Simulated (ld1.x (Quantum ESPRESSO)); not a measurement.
## PW91 TM dataset for magnesium, non-relativistic all-electron reference.

- Element: magnesium (Mg)
- Generator: ld1.x (Quantum ESPRESSO) 7.5
- Type: norm-conserving Troullier–Martins (Kleinman–Bylander form)
- Functional: PW91
- Relativity: non-relativistic
- Frozen core: [He]
- Valence charge: 10
- Reference configuration: 2s2 2p6 3s1 3p1
- Partial waves: 2s (bound): rc 0.80 bohr; 2p (bound): rc 0.95 bohr
- Local potential: the p channel
- Core correction: none

Occupied shells without a wave of their own: 3p, 3s. They enter only through the test configuration that unscreens the potential.

All-electron outer shells of the reference configuration (PW91, non-relativistic, ld1.x):

| shell | level (eV) | outermost node (bohr) | outermost maximum (bohr) |
| --- | --- | --- | --- |
| 1s | -1259.95 | – | 0.09 |
| 2s | -81.68 | 0.18 | 0.55 |
| 2p | -48.84 | – | 0.48 |
| 3s | -5.68 | 0.90 | 2.50 |
| 3p | -2.10 | 0.95 | 3.33 |

**Question.** Estimate the cutoffs (Ry, on a coarse ladder) from which the occupation-weighted sum of valence levels, in a spherical-Bessel basis at the reference potential, stays within 10 and 1 mRy of its value at 400 Ry.

**Answer.** 200 Ry and 300 Ry.

**Question.** Does the potential have ghost states?

**Answer.** No extra level below or beside the all-electron valence levels (s, p, d, f tested).

**Question.** Tests: 2s2 2p6 3s2 3p0; 2s2 2p6 3s1 3p0; 2s2 2p6 3s0 3p0; 2s2 2p6 3s0 3p1; 2s2 2p5 3s2 3p0; 2s1 2p6 3s2 3p0; 2s2 2p6 3s1.5 3p0. Which has the largest error in its energy relative to the reference configuration, and how large is it?

**Answer.** 2s2 2p6 3s0 3p0, with +169 meV (all-electron minus pseudo) on +19.55 eV.

The calculation behind this took 2 s of wall time on one thread (processor not recorded).
